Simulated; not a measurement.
The numbers below are computed, except where a source is named.
Nb4+, 37 electrons, occupied as [Kr] 4d1 (the NIST ground configuration).

Level of theory: Dirac Kohn-Sham, PBEsol, spin-unpolarised, spherical densities, finite nucleus; open shells are shared between the two j in proportion to 2j + 1; Fermi nuclear charge, rms radius 4.324 fm (a radial shooting solver on a logarithmic mesh with Libxc functionals).

Energy parts (eV):
part                       energy
total                 -103809.387
kinetic                107452.815
electron-nucleus      -249040.922
Hartree                 40918.069
exchange-correlation    -3139.349

Orbitals (lengths in bohr, moments of r in powers of bohr; r(max) is where P^2 peaks; r(90%) holds 90 % of the orbital's charge):
orbital  occ.  eigenvalue (eV)   r(max)  r(90%)
1s1/2       2        -18834.17  0.02350  0.0647
2s1/2       2        -2674.916   0.1334   0.244
2p1/2       2        -2459.164   0.1039   0.220
2p3/2       4        -2363.488   0.1076   0.226
3s1/2       2        -485.0532   0.3959   0.656
3p1/2       2        -403.8470   0.3833   0.664
3p3/2       4        -388.3259   0.3925   0.680
3d3/2       4        -244.8432   0.3326   0.691
3d5/2       6        -241.9497   0.3353   0.696
4s1/2       2        -103.3537    1.025    1.65
4p1/2       2         -80.2649    1.092    1.81
4p3/2       4         -77.9776    1.116    1.85
4d3/2     0.4         -43.5319    1.347    2.43
4d5/2     0.6         -43.2607    1.356    2.44
5s1/2       0         -34.8495    2.441    3.70
5p1/2       0         -28.5549    2.741    4.16
5p3/2       0         -28.0895    2.788    4.22

The highest occupied level is 4d5/2 at -43.261 eV. For comparison, the ionisation energy in NIST's Atomic Spectra Database is 50.573 eV (measured). In exact Kohn-Sham theory the highest level is minus the ionisation energy, but local and semilocal functionals leave it too shallow, through self-interaction and a potential that decays too fast; potentials with the right tail come closer. Summed over all electrons, <r^2> = 20.87 bohr^2, which gives a Langevin (diamagnetic) susceptibility term of -16.5 x 10^-6 cm^3/mol. The electron density at the nucleus is 8.236e+04 e/bohr^3.

Beside tabulated values, note that spin-unpolarised runs miss the spin-polarisation part of the exchange energy of open shells.

The run behind this took 0.11 s (wall time) on one thread of Arm Neoverse V2. The host was shared, so the time is rough.
